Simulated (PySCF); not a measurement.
Constitutional and geometric isomers with formula C2H4Si. Gas-phase values, no solvent. Strings in code marks are SMILES.

Method: ωB97X-D3(BJ)/def2-TZVP in PySCF. Delta-SCF ions had no search for a lower state. Excitations are Tamm–Dancoff values on a coarser integration grid. The basis has no diffuse functions, so Rydberg states are missing or too high.

```tsv
species	S1–T1 gap (TDA) (eV)	S1 oscillator strength	vertical ionisation energy (Delta-SCF) (eV)	T1 excitation (TDA) (eV)	HOMO (eV)
`C#C[SiH3]`	–	0.000	10.84	–	-10.78
`C1=C[SiH2]1`	…	0.011	9.96	4.96	…
`C1=[SiH]C1`	2.02	0.088	8.12	…	…
`C=C=[SiH2]`	1.13	0.000	8.30	2.71	-8.47
```

Q: Fill in the missing entries.

A: 
- `C1=C[SiH2]1`, S1–T1 gap (TDA) (eV): 0.64
- `C1=C[SiH2]1`, HOMO (eV): -9.92
- `C1=[SiH]C1`, T1 excitation (TDA) (eV): 2.41
- `C1=[SiH]C1`, HOMO (eV): -8.25
